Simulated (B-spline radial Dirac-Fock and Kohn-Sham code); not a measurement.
# 3d5/2 emission of Ra⁺

System: Ra⁺ in the configuration 1s2 2s2 2p6 3s2 3p6 3d10 4s2 4p6 4d10 4f14 5s2 5p6 5d10 6s2 6p6 7s1.

Input file task.json (cfg lists n, l and occupation; rrms is the nuclear radius in fm):

```json
{"items": [{
  "Z": 88,
  "q": 1,
  "cfg": [[1, 0, 2], [2, 0, 2], [2, 1, 6], [3, 0, 2], [3, 1, 6], [3, 2, 10], [4, 0, 2], [4, 1, 6], [4, 2, 10], [4, 3, 14], [5, 0, 2], [5, 1, 6], [5, 2, 10], [6, 0, 2], [6, 1, 6], [7, 0, 1]],
  "A": 226,
  "rrms": 5.7211,
  "do": ["binding", "quiet", "decay"],
  "holes": ["K", "L1", "L2", "L3", "M1", "M2", "M3", "M4", "M5", "N1", "N2", "N3", "N4", "N5", "N6", "N7"]
}]}
```

Command: `python xray_run.py task.json out`

Method: a relativistic independent-particle model: LDA orbitals of the hole state, radiative multipoles to third order, Auger rates from the Coulomb interaction with a continuum orbital, Dirac-Fock energies. Computed with an atomic code on a B-spline grid.

```csv
line,multipole,energy (eV),width (meV),share (%)
Mζ1 (M5-N3),E1,2222.8,3.53,2.86
Mα2 (M5-N6),E1,2820.7,5.78,4.68
Mα1 (M5-N7),E1,2828.7,113,91.7
M5-O3,E1,2947.6,0.767,0.622
M5-P3,E1,3097.0,0.122,0.0986
```

The listed lines hold 100.0 % of the radiative rate. The radiative width is 0.123 eV in the length form and 0.124 eV in the velocity form; the two differ because the transition energies are not eigenvalue differences of the potential that gave the orbitals.
